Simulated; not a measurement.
Input (PBE/def2-TZVP):

Input:
```yaml
crystal:
  periodic: [false, false, false]
  atoms:
    - {symbol: Sb, position_ang: [-0.15246409, -0.12031107, 0.27598965]}
    - {symbol: F, position_ang: [-0.42184238, 1.47488843, -0.75930278]}
    - {symbol: F, position_ang: [1.28580557, -0.79312570, -0.80463857]}
basis:
  gaussian:
    orbitals: def2-TZVP
hamiltonian:
  xc: {name: PBE}
magnetization: {spin_polarized: true, initial_magnetization: 1}
relax: {f_tol: 0.003, max_steps: 100}
```

End of the output:

```
integrals: 0.03 GiB planned
695 factors; their error is unknown
mean field: 0.32 GiB planned
mean field evaluation 1: about -11965.1970 eV, gradient 4.0e1 eV
mean field evaluation 2: about -11906.8945 eV, gradient 1.3e2 eV
mean field evaluation 4: about -11969.9622 eV, gradient 3.9e0 eV
mean field evaluation 8: about -11970.0089 eV, gradient 2.2e-1 eV
mean field evaluation 16: about -11970.0090 eV, gradient 9.3e-6 eV
mean field -11970.00898060 eV, -439.8897164734 hartree, gradient 9.4e-6 eV, S^2 0.752214; 0 other end points of the search recorded, 0 dependent functions left out
the calculation of the forces begins
reference -11970.00901642 eV, -439.8897177898 hartree; 21, 20 occupied and 91, 92 virtual orbitals, 695 factors
relax step   1: F+E_penalty+E_count = -11970.00898060 eV  Δ(F+E_penalty+E_count) = +0.000e0 eV  max|allowed force component| = 3.120e-1 eV/Å  Δτ_max = 0.0000 Å  (31 SCF iters, accepted)
these checks for a lower state are left out or cut short: starts, cluster_reference, orbital_swaps, neighbouring_geometries, increment
integrals: 0.03 GiB planned
695 factors; their error is unknown
mean field: 0.32 GiB planned
mean field -11970.01304440 eV, -439.8898658154 hartree, gradient 2.0e-5 eV, S^2 0.752210; 0 other end points of the search recorded, 0 dependent functions left out
the calculation of the forces begins
reference -11970.01308013 eV, -439.8898671284 hartree; 21, 20 occupied and 91, 92 virtual orbitals, 695 factors
relax step   2: F+E_penalty+E_count = -11970.01304440 eV  Δ(F+E_penalty+E_count) = -4.064e-3 eV  max|allowed force component| = 6.073e-2 eV/Å  Δτ_max = 0.0131 Å  (32 SCF iters, accepted)
these checks for a lower state are left out or cut short: starts, cluster_reference, orbital_swaps, neighbouring_geometries, increment
integrals: 0.03 GiB planned
695 factors; their error is unknown
mean field: 0.32 GiB planned
mean field evaluation 32: about -11970.0132 eV, gradient 2.1e-5 eV
mean field -11970.01323291 eV, -439.8898727430 hartree, gradient 2.1e-5 eV, S^2 0.752209; 0 other end points of the search recorded, 0 dependent functions left out
the calculation of the forces begins
reference -11970.01326862 eV, -439.8898740552 hartree; 21, 20 occupied and 91, 92 virtual orbitals, 695 factors
relax step   3: F+E_penalty+E_count = -11970.01323291 eV  Δ(F+E_penalty+E_count) = -1.885e-4 eV  max|allowed force component| = 1.897e-3 eV/Å  Δτ_max = 0.0042 Å  (34 SCF iters, accepted)
integrals: 0.03 GiB planned
695 factors; their error is unknown
mean field: 0.32 GiB planned
mean field -11970.01323291 eV, -439.8898727430 hartree, gradient 2.1e-5 eV, S^2 0.752209; 1 other end points of the search recorded, 0 dependent functions left out
the calculation of the forces begins
reference -11970.01326862 eV, -439.8898740552 hartree; 21, 20 occupied and 91, 92 virtual orbitals, 695 factors
Total energy: -11970.01326862 eV, -439.8898740552 hartree
Atom 0 at    -0.152799    -0.120576     0.276597 Å, force    -0.001048    -0.000827     0.001897 eV/Å
Atom 1 at    -0.432077     1.488837    -0.759330 Å, force     0.000244     0.000785    -0.000941 eV/Å
Atom 2 at     1.296376    -0.806810    -0.805218 Å, force     0.000804     0.000042    -0.000956 eV/Å
Dipole moment:    -0.296192    -0.233728     0.536165 e Å
```

It need not be the lowest isomer of its formula.
